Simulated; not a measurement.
Consider the redistribution: `CC([SiH3])[TeH]` + `ClBCCl` → `ClC[TeH]` + `CC([SiH3])BCl`.

Program: an electronic-structure code. Geometries: PBE0-D4/def2-TZVP. ΔE: electronic, gas phase. CCSD(T)/CBS adds triple-zeta CCSD(T) − MP2 to the extrapolated MP2 energy (def2 sets, frozen cores). DFT in def2-TZVPP. B3LYP here is the variant with VWN-RPA as its local correlation; programs differ in this. def2 core potentials past Kr. For Te outer-core shells are correlated without core-valence functions, which leaves a few kJ/mol of doubt a bond. Each species was taken in one conformer, which may not be the lowest.

`CC([SiH3])[TeH]`:

Cartesian coordinates in Å:
```
C -0.189 0.891 -1.286
C -0.211 0.455 0.173
Si 1.002 -0.928 0.540
Te -2.216 -0.216 0.646
H 0.803 1.266 -1.556
H -0.908 1.691 -1.486
H -0.419 0.059 -1.958
H -0.024 1.310 0.825
H 2.395 -0.458 0.286
H 0.717 -2.082 -0.352
H 0.898 -1.354 1.960
H -1.846 -0.634 2.207
```

`ClBCCl`:

Cartesian coordinates in Å:
```
Cl -1.107 -0.161 1.967
B -0.748 0.278 0.319
C 0.684 0.051 -0.262
Cl 0.316 -1.497 -1.111
H -1.630 0.715 -0.350
H 1.008 0.763 -1.018
H 1.477 -0.148 0.455
```

`ClC[TeH]`:

Cartesian coordinates in Å:
```
Cl -2.043 -0.047 0.597
C -0.472 -0.156 -0.202
Te 1.039 0.637 1.113
H -0.266 -1.201 -0.413
H -0.511 0.430 -1.115
H 2.253 0.337 0.020
```

`CC([SiH3])BCl`:

Z-matrix (Å, degrees):
```
C
C 1 1.533
H 1 1.093 2 111.1
H 1 1.093 2 111.2 3 119.4
H 1 1.093 2 111.9 3 -120.2
Si 2 1.902 1 109.0 3 175.0
B 2 1.536 1 115.4 3 -66.8
H 2 1.097 1 112.0 3 61.6
H 6 1.487 2 107.7 1 -52.1
H 6 1.484 2 111.4 1 -172.4
H 6 1.487 2 110.3 1 66.1
Cl 7 1.755 2 121.2 1 155.8
H 7 1.195 2 122.6 1 -27.4
```

| level | ΔE (eV) |
| --- | --- |
| B3LYP-D4 | -0.01 |
| B2PLYP | -0.01 |
| B3LYP | -0.04 |
| HF/def2-TZVPP | -0.02 |

Question: What does CCSD(T)/CBS give? (Best estimate.)

Answer: the program gave: +0.01 eV. The listed levels differ from it by -0.02, -0.02, -0.05, -0.03 eV.

Largest T1 diagnostic among the species: 0.011.

In def2-TZVPP, CCSD(T) changes the Hartree–Fock value by +0.04 eV (the triples alone add +0.01 eV) and MP2 changes it by +0.05 eV.

CCSD(T)/CBS has its own doubt, a few kJ/mol and more with outer-core shells, so smaller differences from it don't rank the levels.

Wall times of runs on species here (6 to 13 atoms): PBE0-D4/def2-TZVPP single point (4 runs), 2.6 to 5.5 s each on 2 to 4 threads; B3LYP-D4/def2-TZVPP single point (4 runs), 3.4 to 8 s each on 2 to 4 threads; PBE0-D4/def2-TZVP relaxation (4 runs), 20 to 50 s each on 2 to 4 threads; PBE0-D4/def2-TZVP vibrational analysis (2 runs), 71 to 95 s each on 2 threads; CCSD(T)/def2-TZVPP single point (4 runs), 48 s to 4.4 min each on 2 to 4 threads. They ran on Arm Neoverse V1 or Intel Xeon Platinum 8259CL. The hosts were shared, and the program was a development build.
